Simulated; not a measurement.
Consider the ligand exchange at a B–C bond: `BC[SiH2]BO` + `SBS` → `BSBS` + `C[SiH2]BO`.

Isolated molecules relaxed with PBE0-D4/def2-TZVP; ΔE leaves out vibrations. CCSD(T)/CBS adds triple-zeta CCSD(T) − MP2 to the extrapolated MP2 energy (def2 sets, frozen cores). DFT in def2-TZVPP. B3LYP here is the variant with VWN-RPA as its local correlation; programs differ in this. Each species was taken in one conformer, which may not be the lowest.

```json
{"level": "PBE-D4", "ΔE (kJ/mol)": "-50.9", "difference from CCSD(T)/CBS": "5.8"}
{"level": "r2SCAN-D4", "ΔE (kJ/mol)": "-52.3", "difference from CCSD(T)/CBS": "4.4"}
{"level": "PBE0-D4", "ΔE (kJ/mol)": "-52.4", "difference from CCSD(T)/CBS": "4.3"}
{"level": "B3LYP-D4", "ΔE (kJ/mol)": "-56.4", "difference from CCSD(T)/CBS": "0.3"}
{"level": "ωB97X-V", "ΔE (kJ/mol)": "-55.0", "difference from CCSD(T)/CBS": "1.7"}
{"level": "ωB97M-V", "ΔE (kJ/mol)": "-51.8", "difference from CCSD(T)/CBS": "4.9"}
{"level": "B2PLYP", "ΔE (kJ/mol)": "-59.0", "difference from CCSD(T)/CBS": "-2.3"}
{"level": "PBE", "ΔE (kJ/mol)": "-52.1", "difference from CCSD(T)/CBS": "4.6"}
{"level": "r2SCAN", "ΔE (kJ/mol)": "-52.6", "difference from CCSD(T)/CBS": "4.1"}
{"level": "PBE0", "ΔE (kJ/mol)": "-53.4", "difference from CCSD(T)/CBS": "3.3"}
{"level": "B3LYP", "ΔE (kJ/mol)": "-58.2", "difference from CCSD(T)/CBS": "-1.5"}
{"level": "HF/def2-TZVPP", "ΔE (kJ/mol)": "-66.2", "difference from CCSD(T)/CBS": "-9.5"}
{"level": "MP2/def2-TZVPP", "ΔE (kJ/mol)": "-58.6", "difference from CCSD(T)/CBS": "-1.9"}
{"level": "SCS-MP2/def2-TZVPP", "ΔE (kJ/mol)": "-59.9", "difference from CCSD(T)/CBS": "-3.2"}
{"level": "CCSD/def2-TZVPP", "ΔE (kJ/mol)": "-57.0", "difference from CCSD(T)/CBS": "-0.3"}
{"level": "CCSD(T)/def2-TZVPP", "ΔE (kJ/mol)": "-56.6", "difference from CCSD(T)/CBS": "0.1"}
{"level": "HF/def2-QZVPP", "ΔE (kJ/mol)": "-65.9", "difference from CCSD(T)/CBS": "-9.2"}
{"level": "MP2/def2-QZVPP", "ΔE (kJ/mol)": "-58.5", "difference from CCSD(T)/CBS": "-1.8"}
{"level": "SCS-MP2/def2-QZVPP", "ΔE (kJ/mol)": "-60.1", "difference from CCSD(T)/CBS": "-3.4"}
{"level": "HF/CBS(def2)", "ΔE (kJ/mol)": "-65.8", "difference from CCSD(T)/CBS": "-9.1"}
{"level": "MP2/CBS(def2)", "ΔE (kJ/mol)": "-58.6", "difference from CCSD(T)/CBS": "-1.9"}
{"level": "CCSD/CBS(def2)", "ΔE (kJ/mol)": "-57.0", "difference from CCSD(T)/CBS": "-0.3"}
{"level": "CCSD(T)/CBS", "ΔE (kJ/mol)": "-56.7", "difference from CCSD(T)/CBS": "0"}
```

Largest T1 diagnostic among the species: 0.015.

In def2-TZVPP, CCSD(T) changes the Hartree–Fock value by +9.6 kJ/mol (the triples alone add +0.4 kJ/mol) and MP2 changes it by +7.6 kJ/mol.

CCSD(T)/CBS has its own doubt, a few kJ/mol and more with outer-core shells, so smaller differences from it don't rank the levels.

Wall times of runs on species here (6 to 13 atoms): PBE0-D4/def2-TZVPP single point (4 runs), 2.2 to 3.7 s each on 2 to 4 threads; B3LYP-D4/def2-TZVPP single point (4 runs), 3.6 to 6 s each on 2 to 4 threads; B97M-V/def2-TZVPP single point (3 runs), 5.5 to 13 s each on 2 threads; wB97M-V/def2-TZVPP single point (4 runs), 8.5 to 16 s each on 2 to 4 threads; PBE0-D4/def2-TZVP relaxation (4 runs), 16 to 47 s each on 2 to 4 threads; CCSD(T)/def2-TZVPP single point (4 runs), 14 s to 7.1 min each on 2 to 4 threads. They ran on various Arm Neoverse and Intel Xeon processors (where recorded). Some hosts were shared, so the times are rough. The program was a development build.
